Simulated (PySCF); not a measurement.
Point groups of optimised structures. Computed with PBE0/pcSseg-1 in PySCF (dipole) on a GFN2-xTB geometry, gas phase. The symmetry is that of the one conformer found, every atom within 0.08 Å of its image; none is proved a minimum here.

(1) `Fc1cc2ccccc2cc1Cl`: symmetry, top, dipole?

(2) What symmetry has `[CH:1]#[C:2][Si@:3]1([CH3:4])[CH2:5][C@@H:6]([NH2:7])[CH2:8]1` with C5–C6–N7–H 176° and -65°, C2–Si3–C5–C6 -99°, Si3–C5–C6–N7 -132°, C5–C6–C8–Si3 13°, C2–Si3–C8–C6 99°?

(3) `[CH3:1][O:2][C:3](=[O:4])[c:5]1[n:6][n:7][c:8]([CH3:9])[s:10]1` with C1–O2–C3–O4 0°, O2–C3–C5–N6 0°, H–C1–O2–C3 60° (nearest H), H–C9–C8–N7 0° (nearest H): symmetry, top, dipole?

## Answers

(1) Cs; asymmetric top; symmetry number 1; 2 operations, which sort the 18 atoms into 18 sets; dipole 2.85 D, in the ab plane, which is the mirror.

(2) Cs; asymmetric top; symmetry number 1; 2 operations, which sort the 19 atoms into 14 sets; dipole 0.76 D, in the ab plane, which is the mirror; A, B, C = 2714, 1109, 931.0 MHz.

(3) Cs; near-prolate asymmetric top; symmetry number 1; 2 operations, which sort the 16 atoms into 14 sets; dipole 1.45 D, in the ab plane, which is the mirror; heavy atoms equivalent by symmetry: none.

Run times: 3 timed runs behind this (PBE0/pcSseg-1 NMR shielding; inputs of 16 to 19 atoms) took 43 s to 2.1 min of wall time each, on one thread of Arm Neoverse V2 or Intel Xeon at 2.5 GHz (where recorded). Some hosts were shared with other jobs.
